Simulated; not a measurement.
Reactions of C2H3AlF2, SMILES `C=[CH][Al]([F])[F]`.

Computed with an electronic-structure code on PBE0-D4/def2-TZVP structures; ΔE is electronic, products minus reactants. CCSD(T)/CBS adds triple-zeta CCSD(T) − MP2 to the extrapolated MP2 energy (def2 sets, frozen cores). This one scheme is used for every species. DFT in def2-TZVPP. def2 core potentials past Kr. For In outer-core shells are correlated without core-valence functions, which leaves a few kJ/mol of doubt a bond. One conformer a species, not always the lowest.

```json
{"reaction": "`C=[CH][Al]([F])[F]` + `N=C=O` → `O=C=[N][Al]([F])[F]` + `C=C`", "ωB97M-V (kcal/mol)": "-28.5", "PBE0-D4 (kcal/mol)": "-27.8", "PBE-D4 (kcal/mol)": "-25.7", "CCSD(T)/CBS(def2) (kcal/mol)": "-29.4"}
{"reaction": "`C=[CH][Al]([F])[F]` + H–F → `[F][Al]([F])[F]` + `C=C`", "ωB97M-V (kcal/mol)": "-37.2", "PBE0-D4 (kcal/mol)": "-35.4", "PBE-D4 (kcal/mol)": "-34.9", "CCSD(T)/CBS(def2) (kcal/mol)": "-37.9"}
{"reaction": "`C=[CH][Al]([F])[F]` + CH₃NH₂ → `C[NH][Al]([F])[F]` + `C=C`", "ωB97M-V (kcal/mol)": "-17.9", "PBE0-D4 (kcal/mol)": "-17.2", "PBE-D4 (kcal/mol)": "-16.7", "CCSD(T)/CBS(def2) (kcal/mol)": "-18.5"}
{"reaction": "`C=[CH][Al]([F])[F]` + `[OH][InH2]` → `C=C[O][InH2]` + `[F][AlH][F]`", "ωB97M-V (kcal/mol)": "13.6", "PBE0-D4 (kcal/mol)": "12.6", "PBE-D4 (kcal/mol)": "11.9", "CCSD(T)/CBS(def2) (kcal/mol)": "14.7"}
{"reaction": "`C=[CH][Al]([F])[F]` + `NCF` → `C=CNCF` + `[F][AlH][F]`", "ωB97M-V (kcal/mol)": "11.3", "PBE0-D4 (kcal/mol)": "10.2", "PBE-D4 (kcal/mol)": "9.6", "CCSD(T)/CBS(def2) (kcal/mol)": "12.2"}
```

Largest T1 diagnostic: 0.018, for `N=C=O`.

Wall times of runs on species here (2 to 11 atoms): PBE0-D4/def2-TZVPP single point (13 runs), 0.15 to 5 s each on 2 to 4 threads; PBE0-D4/def2-TZVP vibrational analysis (11 runs), 1.2 s to 3.8 min each on 2 threads, plus one NVIDIA H100 GPU for one of the runs. They ran on various AMD EPYC and Arm Neoverse processors (where recorded). Some hosts and some GPUs were shared, so the times are rough. The program was a development build.
